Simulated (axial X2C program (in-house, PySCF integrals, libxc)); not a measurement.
# Photoelectron levels of RfP⁻ by EOM-IP-CCSD

Computed with an axial X2C code built on PySCF integrals: two-component X2C with atomic mean-field Coulomb and Gaunt terms, Gaussian nuclei, basis Rf dyall-acv3z, P dyall-av3z with contracted cores.

R = 2.186 Å (0.960 times 2.277 Å, the PBE0 minimum at charge -1 for the lowest determinant).

Vertical detachment energies of RfP⁻ to the states of RfP:

```tsv
Ω of RfP	vertical detachment energy (eV)	above lowest (cm⁻¹)	ionised spinor	one-hole weight
1/2	1.731	0	28% P pσ, 27% Rf dσ, 20% Rf sσ	0.93
3/2	2.330	4834	53% P pπ, 33% Rf dπ, 6% Rf pπ	0.92
1/2	2.576	6817	48% P pπ, 26% Rf dπ, 11% Rf pπ	0.92
1/2	3.685	15761	40% P pσ, 40% Rf sσ, 11% Rf pσ	0.92
```

Problem. Take the first Ω = 1/2 and Ω = 3/2 rows of π character: how far apart are they, and which lies lower?

Solution. E(3/2) − E(1/2) = 4834 − 6817 = -1983 cm⁻¹ at EOM-IP-CCSD: inverted, Ω = 3/2 lower. Splittings at this level can be off by ten to twenty per cent.

This point took 22 s on 1 thread of Intel(R) Xeon(R) 6975P-C (Granite Rapids), on a shared host.

Reference electrons by ω block (each with its −ω partner): 1/2: 34, 3/2: 17, 5/2: 7, 7/2: 2. 18 electrons of RfP⁻ correlated (inner shells frozen), 84 natural virtual spinors (a truncated set); levels can be off by some tenths of an eV. Roots sought by Ω: (1/2: 4, 3/2: 3, 5/2: 1); rows need 60 % one-particle weight and stop where some Ω has no more roots. Missing are any skipped roots, higher Ω and states of a further excitation; these come out far too high here and may in truth be low or lowest. T1 of the reference 0.034 (Lee–Taylor). Number of frozen shells: Rf 5 s, 4 p, 3 d, 2 f; P 2 s, 1 p. Large amplitudes in the reference (orbital relaxation or multireference character) lower the reliability.
